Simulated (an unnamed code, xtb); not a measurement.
## AlH4InSi: which of two structures lies lower

We compare I, a triplet given by its coordinates, with II, a triplet given by its coordinates. Both are isolated molecules in the gas phase, relaxed with B3LYP-D3(BJ)/def2-SVP.

I (Å):

```xyz
7

Al   -1.0843    0.7609   -1.8355
In    1.2657   -0.4458   -0.5844
Si   -1.6384   -0.7925    0.0942
H    -1.8602   -0.3155    1.5105
H    -2.2205    1.4707   -2.6778
H    -0.0273   -0.2928   -2.5577
H     0.0496    1.6293   -0.9990
```

Close contacts (Å): Al1–In2 2.92, Al1–Si3 2.54, In2–Si3 3.00, Al1–H5 1.58, Al1–H6 1.66, Al1–H7 1.66, In2–H6 2.36, In2–H7 2.44, Si3–H4 1.51.

II (Å):

```yaml
atoms:
  - { symbol: Al, position_ang: [-0.4831, -0.3428, -1.9782] }
  - { symbol: In, position_ang: [1.3475, 0.4804, 0.2501] }
  - { symbol: Si, position_ang: [-1.6795, 0.8712, -0.1703] }
  - { symbol: H, position_ang: [-0.2179, 0.5391, -3.2728] }
  - { symbol: H, position_ang: [-0.7197, -1.9136, -1.9587] }
  - { symbol: H, position_ang: [-2.4278, 0.2290, 0.9579] }
  - { symbol: H, position_ang: [-2.0009, 2.3347, -0.1724] }
```

Close contacts (Å): Al1–In2 3.00, Al1–Si3 2.48, In2–Si3 3.08, Al1–H4 1.59, Al1–H5 1.59, Si3–H6 1.50, Si3–H7 1.50.

Problem. Estimate E(II) − E(I) at the level CCSD(T)/def2-TZVP.

Solution. Calculated at CCSD(T)/def2-TZVP: E(II) − E(I) = −5.3 kcal/mol, so structure II lies lower.

How the difference moves with the method:

```csv
level,geometry,E(II) − E(I) (kcal/mol),departure from the last row (kcal/mol),"job, with rough time for the two"
B3LYP-D3(BJ)/def2-SVP,B3LYP-D3(BJ)/def2-SVP,−6.0,−0.8,"optimisation, 2 min"
HF/def2-TZVP,B3LYP-D3(BJ)/def2-SVP,−7.1,−1.8,part of the CCSD(T) run
MP2/def2-TZVP,B3LYP-D3(BJ)/def2-SVP,−6.2,−0.9,part of the CCSD(T) run
CCSD(T)/def2-TZVP,B3LYP-D3(BJ)/def2-SVP,−5.3,,"single point, 2.3 min"
```

None of the levels shown reverses the order. The largest departure from CCSD(T)/def2-TZVP is that of HF/def2-TZVP, 1.8 kcal/mol. Levels run at GFN2-xTB geometries aren't shown. The triplet state of I needn't be its ground state. The triplet state of II needn't be its ground state.

With harmonic frequencies from B3LYP-D3(BJ)/def2-SVP (ideal gas, rigid rotor, one conformer each, 1000 K, 1 atm): the zero-point term adds +0.4 kcal/mol; ΔH is −4.5 and ΔG −7.5 kcal/mol.

Open shells are spin-unrestricted. The correlated steps freeze 14 core orbitals; the filled d shell of In is correlated, in a basis made for valence electrons. Atoms past krypton carry core potentials in the def2 sets and no spin–orbit term is included. Mirror images aren't counted in ΔG. Codes used: unnamed code; the last row on 1 thread of Intel(R) Xeon(R) 6975P-C (Granite Rapids) on a shared host.
